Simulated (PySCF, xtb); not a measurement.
In(F)(vinyl)2 (C4H6FIn), SMILES C=[CH][In]([F])[CH]=C.

GFN2-xTB (xtb) at its own geometry gives an orbital gap of 2.99 eV and a dipole moment of 4.64 D.

The structure is a stationary point at PBE-D3(BJ)/def2-SVP. The def2 effective core potentials stand for the cores of In; spin–orbit coupling is left out. One conformer was computed; it need not be the lowest.

What does PBE/def2-TZVP in PySCF give? (An estimate is asked for; the answer gives what the named calculation found.)

gap 4.08 eV (levels -6.61 and -2.53 eV), dipole 3.46 D.
